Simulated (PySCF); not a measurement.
# Core levels of SMILES B(OC)Br, CH4BBrO

Geometry:
```json
{"atom": "C1", "x (Å)": "-1.066", "y (Å)": "0.367", "z (Å)": "0.267"}
{"atom": "O2", "x (Å)": "-0.116", "y (Å)": "-0.672", "z (Å)": "0.249"}
{"atom": "B3", "x (Å)": "1.194", "y (Å)": "-0.587", "z (Å)": "0.043"}
{"atom": "Br4", "x (Å)": "2.094", "y (Å)": "1.095", "z (Å)": "-0.282"}
{"atom": "H5", "x (Å)": "-0.600", "y (Å)": "1.351", "z (Å)": "0.108"}
{"atom": "H6", "x (Å)": "-1.580", "y (Å)": "0.357", "z (Å)": "1.239"}
{"atom": "H7", "x (Å)": "-1.807", "y (Å)": "0.181", "z (Å)": "-0.524"}
{"atom": "H8", "x (Å)": "1.859", "y (Å)": "-1.589", "z (Å)": "0.061"}
```

Calculated values (PySCF 2.14.0): core levels, PBE0/pcJ-1 (dyall-v2z on Br), isolated molecule, finite nuclei, structure from PBE0-D3(BJ)/def2-SVP.

Spinor energies are not binding energies: they lack relaxation and carry the functional's self-interaction error, while the splittings of deep shells compare well with spectra.

Question: List the spinor energies −ε of Br4 between 25 eV and 9 keV with their spin–orbit splittings (two-component X2C with spin–orbit coupling (screened-nuclear two-electron part)).

Answer: 
| shell | −ε (eV) | splitting (eV) |
| --- | --- | --- |
| 2s | 1753.8 |  |
| 2p1/2 | 1577.4 | 47.35 |
| 2p3/2 | 1530.1 |  |
| 3s | 246.84 |  |
| 3p1/2 | 185.14 | 6.94 |
| 3p3/2 | 178.20 |  |
| 3d3/2 | 71.21 | 1.08 |
| 3d5/2 | 70.13 |  |

Question: What binding energies does ΔSCF with one localised hole give?

Answer: 
```csv
atom,line,binding energy (eV),−ε less binding energy (eV),partner line (eV)
Br4,3d5/2,75.91,-5.78,3d3/2 76.99
```

−ε falls short of the binding energy where the functional's self-interaction lifts the orbital by more than relaxation lowers the ion. The partner line adds the orbital splitting. Absolute values are off by a few eV, shifts between compounds are better.

The PySCF run behind this (8 atoms in its input) took 36 s on one thread of Arm Neoverse V2, with a peak memory of 0.98 GiB. The host was shared with other jobs, which can slow a run.
